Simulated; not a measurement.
Hs, 108 electrons, occupied as [Rn] 5f13 6d6 7s2 7p1 (not the ground configuration). Method: Dirac Kohn-Sham, PBE, spin-unpolarised, spherical densities, finite nucleus; open shells are shared between the two j in proportion to 2j + 1; Fermi nuclear charge, rms radius 5.97 fm (estimated from 0.836 A^(1/3) + 0.57 fm); computed with a radial shooting solver on a logarithmic mesh with Libxc functionals.

Unscreened Slater integrals over Kohn-Sham orbitals (hartree). Large and small components are both included.

integral,value
"F0(7p3/2,7p3/2)",0.19209
"F2(7p3/2,7p3/2)",0.099750
"F0(7p3/2,7p1/2)",0.21960
"G2(7p3/2,7p1/2)",0.097937
"F0(7p3/2,6d5/2)",0.24318
"F2(7p3/2,6d5/2)",0.074088
"G1(7p3/2,6d5/2)",0.037807
"G3(7p3/2,6d5/2)",0.028167
"F0(7p3/2,7s1/2)",0.23429
"G1(7p3/2,7s1/2)",0.092893
"F0(7p1/2,7p1/2)",0.26689
"F0(7p1/2,6d5/2)",0.31930
"G3(7p1/2,6d5/2)",0.072659
"F0(7p1/2,7s1/2)",0.29722
"G1(7p1/2,7s1/2)",0.18953
"F0(6d5/2,6d5/2)",0.45780
"F2(6d5/2,6d5/2)",0.23953
"F4(6d5/2,6d5/2)",0.15878
"F0(6d5/2,7s1/2)",0.38249
"G2(6d5/2,7s1/2)",0.14372
"F0(7s1/2,7s1/2)",0.34279

Run time: the run behind this took 0.21 s of wall time on one thread (processor not recorded).
